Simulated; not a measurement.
I+, configuration [Kr] 4d10 5s2 5p4.

Calculated with a radial shooting solver on a logarithmic mesh with Libxc functionals: Dirac Kohn-Sham, Wu-Cohen GGA, spin-unpolarised, spherical densities, point nucleus; open shells fill j = l - 1/2 first.

Energy parts (eV):
total: -193686.682
kinetic: 205306.437
electron-nucleus: -470292.143
Hartree: 76211.083
exchange-correlation: -4912.059

Orbitals (lengths in bohr, moments of r in powers of bohr; <r^-3> diverges for s and p1/2; r(max) is where P^2 peaks):
| orbital | occ. | eigenvalue (eV) | <r^-3> | r(max) | <r^2> |
|---|---|---|---|---|---|
| 1s1/2 | 2 | -32966.11 | - | 0.01754 | 0.001005 |
| 2s1/2 | 2 | -5099.504 | - | 0.09927 | 0.01614 |
| 2p1/2 | 2 | -4785.949 | - | 0.07612 | 0.01193 |
| 2p3/2 | 4 | -4487.172 | 5231 | 0.08092 | 0.01322 |
| 3s1/2 | 2 | -1036.582 | - | 0.2859 | 0.1128 |
| 3p1/2 | 2 | -906.8464 | - | 0.2723 | 0.1075 |
| 3p3/2 | 4 | -850.6366 | 1006 | 0.2830 | 0.1156 |
| 3d3/2 | 4 | -621.7403 | 160.9 | 0.2299 | 0.09727 |
| 3d5/2 | 6 | -609.9201 | 148.8 | 0.2330 | 0.09962 |
| 4s1/2 | 2 | -189.6043 | - | 0.6807 | 0.6188 |
| 4p1/2 | 2 | -144.3192 | - | 0.6985 | 0.6806 |
| 4p3/2 | 4 | -133.3376 | 196.7 | 0.7229 | 0.7314 |
| 4d3/2 | 4 | -60.5324 | 23.93 | 0.7732 | 0.9793 |
| 4d5/2 | 6 | -58.8135 | 21.90 | 0.7819 | 1.004 |
| 5s1/2 | 2 | -26.1814 | - | 1.689 | 4.166 |
| 5p1/2 | 2 | -16.0807 | - | 1.926 | 5.797 |
| 5p3/2 | 2 | -14.9289 | 20.46 | 2.007 | 6.297 |

The highest occupied level is 5p3/2 at -14.929 eV. Summed over all electrons, <r^2> = 49.99 bohr^2, which gives a Langevin (diamagnetic) susceptibility term of -39.6 x 10^-6 cm^3/mol. The density falls to 0.001 e/bohr^3 at r = 4.17 bohr.

Time and hardware: the run behind this took 0.21 s on one thread (processor not recorded).
